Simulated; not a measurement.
All-electron atom: No3+ in [Rn] 5f13. All-electron calculation, non-relativistic Kohn-Sham, LDA (Slater exchange, Perdew-Wang correlation), spin-unpolarised, spherical densities, point nucleus; relativity is left out, which matters for an element this heavy. Program: a radial shooting solver on a logarithmic mesh with Libxc functionals.

X-ray form factor f0, the Fourier transform of the density (f0(0) = 99):

| sin(theta)/lambda (1/angstrom) | f0 (electrons) |
|---|---|
| 0.05 | 98.103 |
| 0.1 | 95.555 |
| 0.15 | 91.740 |
| 0.2 | 87.152 |
| 0.25 | 82.260 |
| 0.3 | 77.417 |
| 0.4 | 68.612 |
| 0.5 | 61.251 |
| 0.6 | 55.122 |
| 0.8 | 45.616 |
| 1 | 38.846 |
| 1.25 | 32.708 |
| 1.5 | 27.741 |
| 2 | 19.779 |

Time and hardware: the calculation behind this took 0.18 s on one thread (processor not recorded).
